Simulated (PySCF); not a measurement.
This PySCF input asks for the NMR shieldings of `C[C@@H](O)[C@@H]1[SiH2][CH2][GeH2]1`, C4H12GeOSi; the geometry comes from GFN2-xTB.

```python
import basis_set_exchange as bse
import numpy as np
from pyscf import gto, dft
from pyscf.prop import nmr

atoms = """
C    -2.360844    0.371981   -0.654739
C    -1.280735    0.288331    0.420866
O    -1.774009   -0.309825    1.607712
C    -0.048943   -0.448342   -0.074372
Si    1.334864   -0.653908    1.247231
C     2.639445    0.044583    0.018636
Ge    1.210490    0.524334   -1.282385
H    -3.226971    0.914022   -0.282405
H    -2.673565   -0.628679   -0.952432
H    -1.966497    0.887297   -1.528783
H    -1.002103    1.302381    0.731023
H    -2.048537   -1.209695    1.396326
H    -0.357654   -1.413279   -0.486492
H     1.562674   -2.049367    1.636749
H     1.142193    0.209667    2.407739
H     3.231264    0.871580    0.399007
H     3.330201   -0.709780   -0.347792
H     1.349828    0.013359   -2.704109
H     0.929096    2.004592   -1.394438
"""
names = dict.fromkeys(["C", "O", "Si", "Ge", "H"], "pcSseg-1")
basis = {el: gto.basis.parse(bse.get_basis(n, elements=[el], fmt="nwchem")) for el, n in names.items()}
mol = gto.M(atom=atoms, basis=basis, charge=0, verbose=0)
mf = dft.RKS(mol, xc="PBE0")
mf.grids.level = 2
mf.grids.alignment = dft.numint.BLKSIZE   # the property module wants whole blocks of grid points
mf.conv_tol = 1e-9
mf.kernel()

calc = nmr.RKS(mf)   # GIAO
C = mf.mo_coeff
Co = C[:, mf.mo_occ > 0]
resp = mf.gen_response(singlet=True, hermi=2)
def vind(x):   # induced exchange potential for any number of trial vectors
    d = np.einsum("pi,xij,qj->xpq", C, 2 * x.reshape(-1, C.shape[1], Co.shape[1]), Co, optimize=True)
    return np.einsum("xpq,pi,qj->xij", resp(d - d.transpose(0, 2, 1)), C, Co, optimize=True).ravel()
mo1, _ = nmr.rhf.solve_mo1(calc, with_cphf=vind)
sigma = calc.kernel(mo1)
for i, s in enumerate(sigma):   # ppm
    print("%2d %-2s %9.2f" % (i, mol.atom_pure_symbol(i), np.trace(s) / 3))
```

Problem. What are the results?

Solution. 
```
 0 C     158.23
 1 C     114.00
 2 O     241.38
 3 C     150.29
 4 Si    377.56
 5 C     192.94
 6 Ge   1457.31
 7 H      30.09
 8 H      31.16
 9 H      30.48
10 H      27.67
11 H      32.07
12 H      30.12
13 H      26.77
14 H      26.70
15 H      31.09
16 H      30.96
17 H      26.89
18 H      27.17
```

These numbers come from an equivalent density-fitted implementation of the same equations, which agrees with the script to about 0.01 ppm for H and up to a few tenths of a ppm for heavy atoms, so last digits may differ.

Relativistic effects, spin–orbit coupling among them, are left out; they matter for Ge and for the light atoms bonded to it.

Size and cost of the density-fitted run: 210 basis functions, 77 s wall time on 1 thread of an Arm Neoverse N1, shared host; peak memory 0.87 GiB.
